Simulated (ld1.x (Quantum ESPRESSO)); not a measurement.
# Building the PAW potential for tungsten (PBE, scalar-relativistic).

ld1.x (Quantum ESPRESSO) 7.5 was run on this input:

```
&input
   title='W', zed=74., rel=1, dft='PBE', iswitch=3,
   config='[Xe] 4f14 5d4.5 5f-2 6s1.5 6p0',
   nld=4, rlderiv=2.50, eminld=-8.0, emaxld=5.0, deld=0.04
 /
 &inputp
   pseudotype=3, lpaw=.true., tm=.true., lloc=-1, rcloc=2.20,
   nlcc=.true., new_core_ps=.true., rcore=1.55,
   which_augfun='GAUSS', rmatch_augfun=1.10,
   file_pseudopw='W.UPF', file_wfcaegen='ae.wfc', file_wfcncgen='nc.wfc', file_beta='beta', file_chi='chi', file_wfcusgen='us.wfc'
 /
7
5S  1  0   2.00   0.00  1.60  1.70  0.0
6S  2  0   1.50   0.00  1.60  1.70  0.0
5P  2  1   6.00   0.00  1.85  2.25  0.0
6P  3  1   0.00   0.00  1.85  2.25  0.0
5D  3  2   4.50   0.00  1.85  2.30  0.0
5D  3  2   0.00   0.45  1.85  2.30  0.0
5F  4  3  -2.00   0.10  1.45  1.80  0.0
 &test
   configts(1)='5s2 5p6 5d4.5 6s1.5 6p0'
 /
```

Command:

```bash
ld1.x < W.in > W.out
```

Resulting log (shortened: banner, matrices, multipoles, cross overlaps and the repeated all-electron block are left out):

```
Program LD1 v.7.5

     !!!!!!!!!!!!!!!!!!! WARNING !!!!!!!!!!!!!!!!!!!!!!!
     Message from routine ld1_readin:
     US requires at least two energies per channel 5F
     !!!!!!!!!!!!!!!!!!!!!!!!!!!!!!!!!!!!!!!!!!!!!!!!!!!
     --------------------------- All-electron run ----------------------------

     W
     scalar relativistic calculation

     atomic number is 74.00
     dft =PBE   lsd =0 sic =0 latt =0  beta=0.20 tr2=1.0E-14
     Exchange-correlation= PBE
                           (   1   4   3   4   0   0   0)
     mesh =1273 r(mesh) =  99.08072 a.u. xmin = -7.00 dx = 0.01250
     1 Ry =  13.60569312 eV, c = 137.03599908

     n l     nl                  e(Ry)          e(Ha)          e(eV)
     1 0     1S 1( 2.00)     -5107.9592     -2553.9796    -69497.3257
     2 0     2S 1( 2.00)      -881.5481      -440.7741    -11994.0734
     2 1     2P 1( 6.00)      -770.8607      -385.4303    -10488.0940
     3 0     3S 1( 2.00)      -202.9685      -101.4843     -2761.5273
     3 1     3P 1( 6.00)      -170.1956       -85.0978     -2315.6293
     4 0     4S 1( 2.00)       -41.8122       -20.9061      -568.8833
     4 1     4P 1( 6.00)       -31.0642       -15.5321      -422.6496
     3 2     3D 1(10.00)      -132.5285       -66.2643     -1803.1426
     5 0     5S 1( 2.00)        -5.7370        -2.8685       -78.0558
     5 1     5P 1( 6.00)        -3.1059        -1.5530       -42.2584
     4 2     4D 1(10.00)       -17.4480        -8.7240      -237.3920
     4 3     4F 1(14.00)        -2.3645        -1.1822       -32.1700
     5 2     5D 1( 4.50)        -0.2840        -0.1420        -3.8640
     6 0     6S 1( 1.50)        -0.3979        -0.1989        -5.4132
     6 1     6P 1( 0.00)        -0.0913        -0.0456        -1.2421

     final scf error:  5.2E-15 reached in  28 iterations

     Etot =  -32284.985079 Ry,  -16142.492540 Ha, -439259.599471 eV

     Ekin =   35580.447107 Ry,   17790.223554 Ha,  484096.644517 eV
     Encl =  -79837.835687 Ry,  -39918.917843 Ha,-1086249.091956 eV
     Eh   =   12617.875999 Ry,    6308.937999 Ha,  171674.948703 eV
     Exc  =    -645.472499 Ry,    -322.736249 Ha,   -8782.100735 eV

     normalization and overlap integrals

     s(1S/1S) =  1.000000  <r> =   0.0183  <r2> =    0.0005  r(max) =   0.0115
     s(2S/2S) =  1.000000  <r> =   0.0776  <r2> =    0.0071  r(max) =   0.0653
     s(2P/2P) =  1.000000  <r> =   0.0694  <r2> =    0.0059  r(max) =   0.0541
     s(3S/3S) =  1.000000  <r> =   0.2010  <r2> =    0.0462  r(max) =   0.1842
     s(3P/3P) =  1.000000  <r> =   0.2013  <r2> =    0.0470  r(max) =   0.1842
     s(4S/4S) =  1.000000  <r> =   0.4495  <r2> =    0.2281  r(max) =   0.4204
     s(4P/4P) =  1.000000  <r> =   0.4780  <r2> =    0.2599  r(max) =   0.4419
     s(3D/3D) =  1.000000  <r> =   0.1824  <r2> =    0.0390  r(max) =   0.1490
     s(5S/5S) =  1.000000  <r> =   1.0679  <r2> =    1.2821  r(max) =   0.9593
     s(5P/5P) =  1.000000  <r> =   1.2522  <r2> =    1.7806  r(max) =   1.0870
     s(4D/4D) =  1.000000  <r> =   0.5113  <r2> =    0.3030  r(max) =   0.4531
     s(4F/4F) =  1.000000  <r> =   0.6080  <r2> =    0.4651  r(max) =   0.4310
     s(5D/5D) =  1.000000  <r> =   2.1302  <r2> =    5.6216  r(max) =   1.5045
     s(6S/6S) =  1.000000  <r> =   3.2270  <r2> =   11.9308  r(max) =   2.6736
     s(6P/6P) =  1.000000  <r> =   5.0030  <r2> =   29.5513  r(max) =   3.8418

     ------------------------ End of All-electron run ------------------------

     --------------------- Generating PAW atomic setup --------------------

      Generating local potential from pseudized AE potential:
      Matching radius rcloc =   2.2000

      Local pseudo, rcloc= 2.217 Estimated cut-off energy=     5.09 Ry

      Computing core charge for nlcc:

       r > 1.56 : true rho core
      Core charge pseudized with two Bessel functions
      Integrated core pseudo-charge :   3.69
      Wfc-us  5S rcutus= 1.684  Estimated cut-off energy=    19.43 Ry
      Wfc-us  6S rcutus= 1.684  Estimated cut-off energy=    38.88 Ry
      Wfc-us  5P rcutus= 2.273  Estimated cut-off energy=    16.97 Ry
      Wfc-us  6P rcutus= 2.273  Estimated cut-off energy=    31.76 Ry
      Wfc-us  5D rcutus= 2.273  Estimated cut-off energy=    22.27 Ry
      Wfc-us  5D rcutus= 2.273  Estimated cut-off energy=    26.72 Ry
      Wfc-us  5F rcutus= 1.815  Estimated cut-off energy=    42.47 Ry

     Required augmentation: GAUSS   radius:    1.100000
     Message from routine us2paw:
     GAUSS augmentation functions are ususally harder than BESSEL; use BESSEL instead unless you have discontinuity in local potential

     Estimated PAW energy = -759.378810 Ryd

     ------------------- End of pseudopotential generation -------------------

     Computing logarithmic derivative in   2.49604
     Computing logarithmic derivative in   2.49604
     Computing the partial wave expansion
     R is outside the sphere for l=    0 j= 0.00
     R is outside the sphere for l=    0 j= 0.00
     R is outside the sphere for l=    1 j= 0.00
     R is outside the sphere for l=    1 j= 0.00
     R is outside the sphere for l=    2 j= 0.00
     R is outside the sphere for l=    2 j= 0.00
     R is outside the sphere for l=    3 j= 0.00

     ---------------------- Testing the pseudopotential ----------------------

     W
     scalar relativistic calculation

     atomic number is 74.00   valence charge is 14.00
     dft = SLA  PW   PBX  PBC   lsd =0 sic =0 latt =0  beta=0.20 tr2=1.0E-14
     mesh =1273 r(mesh) =  99.08072 xmin = -7.00 dx = 0.01250

     n l     nl             e AE (Ry)        e PS (Ry)    De AE-PS (Ry)
     1 0     5S   1( 2.00)       -5.73699       -5.73694       -0.00005
     2 1     5P   1( 6.00)       -3.10594       -3.10588       -0.00006
     3 2     5D   1( 4.50)       -0.28400       -0.28398       -0.00002
     2 0     6S   1( 1.50)       -0.39787       -0.39786       -0.00000
     3 1     6P   1( 0.00)       -0.09129       -0.09129        0.00000

     eps = 1.0E-15  iter =  9

     Etot =  -32284.985079 Ry,  -16142.492540 Ha, -439259.599471 eV
     Etotps =  -759.378809 Ry,    -379.689405 Ha,  -10331.875041 eV

     Ekin =     256.220882 Ry,     128.110441 Ha,    3486.062696 eV
     Encl =    -478.437723 Ry,    -239.218861 Ha,   -6509.476836 eV
     Ehrt =     108.310744 Ry,      54.155372 Ha,    1473.642748 eV
     Ecxc =    -645.472713 Ry,    -322.736356 Ha,   -8782.103648 eV
     (Ecc =      -4.560647 Ry,      -2.280324 Ha,     -62.050767 eV)

     ---------------------- End of pseudopotential test ----------------------
```

Generation and configuration tests took about 1.6 s on one core of a shared server CPU.

Transferability test of the new file with ld1.x, input:

```
&input
   title='W', zed=74., rel=1, dft='PBE', iswitch=2,
   config='[Xe] 4f14 5d4.5 5f-2 6s1.5 6p0'
 /
 &test
   file_pseudo='W.UPF', nconf=8,
   configts(1)='5s2 5p6 5d4.5 6s1.5 6p0',
   configts(2)='5s2 5p6 5d4 6s2 6p0',
   configts(3)='5s2 5p6 5d4 6s1 6p0',
   configts(4)='5s2 5p6 5d4 6s0 6p0',
   configts(5)='5s2 5p6 5d4 6s0 6p2',
   configts(6)='5s2 5p6 5d3 6s0 6p0',
   configts(7)='5s2 5p6 5d4 6s0 6p1',
   configts(8)='5s2 5p6 5d4 6s1.5 6p0'
 /
```

```bash
ld1.x < W.test.in > W.test.out
```

Pseudopotential blocks of its output, shortened (energy terms left out):

```
     ---------------------- Testing the pseudopotential ----------------------

     n l     nl             e AE (Ry)        e PS (Ry)    De AE-PS (Ry)
     1 0     5S   1( 2.00)       -5.73699       -5.73694       -0.00005
     2 1     5P   1( 6.00)       -3.10594       -3.10588       -0.00006
     3 2     5D   1( 4.50)       -0.28400       -0.28398       -0.00002
     2 0     6S   1( 1.50)       -0.39787       -0.39786       -0.00000
     3 1     6P   1( 0.00)       -0.09129       -0.09129        0.00000

     eps = 5.0E-15  iter =  8

     Etot =  -32284.985079 Ry,  -16142.492540 Ha, -439259.599471 eV
     Etotps =  -759.378810 Ry,    -379.689405 Ha,  -10331.875049 eV

     ---------------------- End of pseudopotential test ----------------------

          ---------------------- Testing the pseudopotential ----------------------

     n l     nl             e AE (Ry)        e PS (Ry)    De AE-PS (Ry)
     1 0     5S   1( 2.00)       -5.81173       -5.81185        0.00011
     2 1     5P   1( 6.00)       -3.17526       -3.17271       -0.00255
     3 2     5D   1( 4.00)       -0.32927       -0.32874       -0.00054
     2 0     6S   1( 2.00)       -0.41988       -0.42008        0.00021
     3 1     6P   1( 0.00)       -0.10005       -0.10139        0.00134

     eps = 4.8E-15  iter = 19

     Etot =  -32285.036163 Ry,  -16142.518081 Ha, -439260.294495 eV
     Etotps =  -759.430212 Ry,    -379.715106 Ha,  -10332.574407 eV
     dEtot_ae =      -0.051083 Ry
     dEtot_ps =      -0.051402 Ry,   Delta E=       0.000319 Ry

     ---------------------- End of pseudopotential test ----------------------

          ---------------------- Testing the pseudopotential ----------------------

     n l     nl             e AE (Ry)        e PS (Ry)    De AE-PS (Ry)
     1 0     5S   1( 2.00)       -6.36222       -6.36273        0.00050
     2 1     5P   1( 6.00)       -3.72754       -3.72702       -0.00052
     3 2     5D   1( 4.00)       -0.86192       -0.86180       -0.00013
     2 0     6S   1( 1.00)       -0.89530       -0.89538        0.00009
     3 1     6P   1( 0.00)       -0.50053       -0.50159        0.00107

     eps = 3.0E-15  iter = 15

     Etot =  -32284.383265 Ry,  -16142.191633 Ha, -439251.411371 eV
     Etotps =  -758.776932 Ry,    -379.388466 Ha,  -10323.686087 eV
     dEtot_ae =       0.601814 Ry
     dEtot_ps =       0.601878 Ry,   Delta E=      -0.000063 Ry

     ---------------------- End of pseudopotential test ----------------------

          ---------------------- Testing the pseudopotential ----------------------

     n l     nl             e AE (Ry)        e PS (Ry)    De AE-PS (Ry)
     1 0     5S   1( 2.00)       -6.99354       -6.99535        0.00181
     2 1     5P   1( 6.00)       -4.35840       -4.36039        0.00199
     3 2     5D   1( 4.00)       -1.46122       -1.46181        0.00058
     2 0     6S   1( 0.00)       -1.41739       -1.41751        0.00012
     3 1     6P   1( 0.00)       -0.95514       -0.95555        0.00042

     eps = 6.6E-15  iter = 15

     Etot =  -32283.230847 Ry,  -16141.615423 Ha, -439235.731921 eV
     Etotps =  -757.624045 Ry,    -378.812023 Ha,  -10308.000262 eV
     dEtot_ae =       1.754233 Ry
     dEtot_ps =       1.754764 Ry,   Delta E=      -0.000532 Ry

     ---------------------- End of pseudopotential test ----------------------
```

The test run then stopped with an error in new_paw_hamiltonian: “negative rho”.
